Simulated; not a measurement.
Consider the isomerisation: `C[C]1(F)[NH][AlH]1` → `N/C=[CH]/[AlH][F]`.

Computed with an electronic-structure code on PBE0-D4/def2-TZVP structures; ΔE is electronic, products minus reactants. CBS: MP2 limit from def2 TZ/QZ plus the TZ coupled-cluster correction, frozen cores. Functionals use def2-TZVPP. One conformer a species, not always the lowest.

```tsv
level	ΔE (kJ/mol)	difference from CCSD(T)/CBS
PBE-D4	-252.4	19.7
r2SCAN-D4	-266.4	5.7
PBE0-D4	-260.6	11.5
ωB97X-V	-260.9	11.2
ωB97M-V	-265.6	6.5
B2PLYP	-279.4	-7.3
r2SCAN	-266.6	5.5
MP2/def2-TZVPP	-275.9	-3.8
SCS-MP2/def2-TZVPP	-277.5	-5.4
CCSD/def2-TZVPP	-275.5	-3.4
CCSD(T)/def2-TZVPP	-270.7	1.4
HF/def2-QZVPP	-312.8	-40.7
MP2/def2-QZVPP	-277.3	-5.2
SCS-MP2/def2-QZVPP	-279.5	-7.4
MP2/CBS(def2)	-277.3	-5.2
CCSD/CBS(def2)	-276.9	-4.8
CCSD(T)/CBS	-272.1	0
```

Largest T1 diagnostic among the species: 0.014.

In def2-TZVPP, CCSD(T) changes the Hartree–Fock value by +40.4 kJ/mol (the triples alone add +4.8 kJ/mol) and MP2 changes it by +35.2 kJ/mol. From PBE to PBE0 (25 % exact exchange), in def2-TZVPP and without D4, ΔE moves by −7.9 kJ/mol.

CCSD(T)/CBS has its own doubt, a few kJ/mol and more with outer-core shells, so smaller differences from it don't rank the levels.

Wall times of runs on species here (10 atoms): PBE-D4/def2-TZVPP single point (2 runs), 1.9 to 2.1 s each; wB97X-V/def2-TZVPP single point (2 runs), 6 s each; MP2/def2-QZVPP single point (2 runs), 15 to 17 s each; PBE0-D4/def2-TZVP vibrational analysis, 1.8 min. They ran on 4 threads of Arm Neoverse V2. The hosts were shared, and the program was a development build.
